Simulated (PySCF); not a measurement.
Work out the structure from these simulated measurements.

Formula: C4H9OPS.

| Quantity | Value |
| --- | --- |
| UV, strongest line | among the 8 lowest singlet transitions: S5 at 5.91 eV (210 nm, f = 0.039) [TDDFT PBE0/def2-SVPD] |
| Polarisability | 99.5 au [PBE0/def2-SVPD] |
| NMR, other nuclei | isotropic shieldings of nuclei other than C and H, by class: -374 (1 O), 296 (1 P), 713 (1 S) ppm [GIAO PBE0/pcSseg-1] |
| UV, first state | lowest singlet excitation: 3.44 eV (361 nm, f = 0.015) [TDDFT PBE0/def2-SVPD] |
| Triplet | lowest triplet excitation (Tamm–Dancoff): 2.87 eV [TDA PBE0/def2-SVPD] |
| 1H NMR | chemical shifts (computed TMS as zero) by class: 2.70 (3 H), 1.61 (6 H) ppm [GIAO PBE0/pcSseg-1] |
| Dipole | 4.23 D [PBE0/def2-SVPD] |
| Rotational structure | rotational constants A, B, C: 2.058, 1.467, 1.305 GHz [GFN2-xTB] |
| 13C NMR | chemical shifts (computed TMS as zero) by class: 217.0 (1 C), 26.3 (1 C), 22.9 (2 C) ppm [GIAO PBE0/pcSseg-1] |

The electronic properties come from PySCF, for the isolated species, density fitting. Levels stand in brackets. The structure is a single GFN2-xTB conformer in the gas phase; no vibrational or solvent corrections. NMR classes are plain means over equivalent atoms (diastereotopic ones count apart unless rotation or inversion swaps them), as if these changed places fast.

Task: Give a SMILES that accounts for the data.

Result: Numbering: `[CH3:1][C:2](=[O:3])[P:4]([CH3:5])([CH3:6])=[S:7]`. 4 carbons fall into 3 classes; from least to most shielded: carbonyl carbon [C2] (217.0 ppm), methyl carbon next to a carbonyl [C1] (26.3 ppm), sp3 carbon bound to phosphorus [C5/C6] (22.9 ppm, 2 C, up to 3.4 ppm apart in this geometry). Hydrogen classes from least to most shielded: 3 H on a methyl carbon next to a carbonyl, C1 (2.70 ppm, a mean of values up to 2.2 ppm apart in this geometry), 6 H on 2 like atoms (sp3 carbon bound to phosphorus), C5/C6 (1.61 ppm, a mean of values up to 0.7 ppm apart in this geometry). The other shieldings belong to: -374 ppm, carbonyl oxygen [O3]; 296 ppm, phosphorus bonded to 3 C and S [P4]; 713 ppm, sulfur bonded to P [S7]. S1 is mainly HOMO→LUMO (weight 0.86); the largest Löwdin shares of the orbital it empties are 0.61 on the sulfur bonded to P, 0.13 on the phosphorus bonded to 3 C and S, 0.11 on the carbonyl oxygen and 0.07 on the carbonyl carbon, of the orbital it fills 0.37 on the carbonyl carbon, 0.32 on the carbonyl oxygen, 0.08 on the sulfur bonded to P and 0.07 on the methyl carbon next to a carbonyl. The optimised geometry has point group C1 and is an asymmetric top. Structure: `CC(=O)P(C)(C)=S`. Computed isomers that give other values at the same levels: `C=C[P@H](=O)CSC` (13C chemical shifts (computed TMS as zero) by class: 144.2 (1 C), 139.7 (1 C), 37.1 (1 C), 21.6 (1 C) ppm); `O=[PH]1CCSCC1` (13C chemical shifts (computed TMS as zero) by class: 36.8 (2 C), 33.2 (2 C) ppm); `S=[PH]1CCOCC1` (13C chemical shifts (computed TMS as zero) by class: 70.1 (2 C), 39.0 (2 C) ppm). The assignments are read from this structure; whether some other isomer fits the data as well wasn't checked.

The values belong to the conformer `[CH3:1][C:2](=[O:3])[P:4]([CH3:5])([CH3:6])=[S:7]`: C1–C2–P4–C5 172°.

Wall time of the runs with 16 atoms in the input: TDDFT PBE0/def2-SVPD, 38 s on one thread of Arm Neoverse V1; PBE0/pcSseg-1 NMR shielding (4 runs), 40 to 74 s each on one thread (processor not recorded). The times give a sense of scale, and aren't a controlled comparison. Some hosts were shared with other jobs.
